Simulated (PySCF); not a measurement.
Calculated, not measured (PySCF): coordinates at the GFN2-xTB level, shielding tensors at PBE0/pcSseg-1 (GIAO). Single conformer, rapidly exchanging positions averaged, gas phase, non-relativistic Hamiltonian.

Scale: TMS for ¹H and ¹³C (reference shieldings calculated alike). Shifts are as computed. Against solution values, carbons near 30 ppm lie about +3 ppm off and those near 130 ppm about +5 ppm. Of 1211 compounds with measured shifts, 218 miss one by over three times the rms of a fit or turn the order of signals round; such compounds aren't used in these exercises.

Task: Order these molecules by the shift of their most deshielded carbon, lowest δ first.
A. C=C/C=C(/F)CC1CCC1
B. CC(C)c1ccncc1
C. CN(C)c1ccccc1

Result: C (153.0 ppm, aromatic carbon bearing nitrogen), B (163.9 ppm, substituted aromatic carbon), A (173.9 ppm, fully substituted alkene carbon).

Task: Order these molecules by the shift of their most shielded carbon, lowest δ first.
A. C=C/C=C(/F)CC1CCC1
B. CN(C)c1ccccc1
C. CC(C)c1ccncc1

Result: A (16.4 ppm, sp3 CH2 in a ring), C (26.7 ppm, methyl carbon), B (42.6 ppm, methyl carbon bonded to N).

Task: How many ¹³C and ¹H signals does each give (equivalence by symmetry and fast rotation, but not about amide C–N or C=N bonds)? `CN(C)c1ccccc1`, `CC(C)c1ccncc1`, `CCCc1ccncc1`, `C=C/C=C(/F)CC1CCC1`

Result: CN(C)c1ccccc1: 5 C, 4 H; CC(C)c1ccncc1: 5 C, 4 H; CCCc1ccncc1: 6 C, 5 H; C=C/C=C(/F)CC1CCC1: 8 C, 10 H.

Time and hardware: 4 timed runs behind this (PBE0/pcSseg-1 NMR shielding; inputs of 20 to 23 atoms) needed 34 to 62 s of wall time each, on one thread of Arm Neoverse N1 (where recorded). Some hosts were shared, so the times are rough.
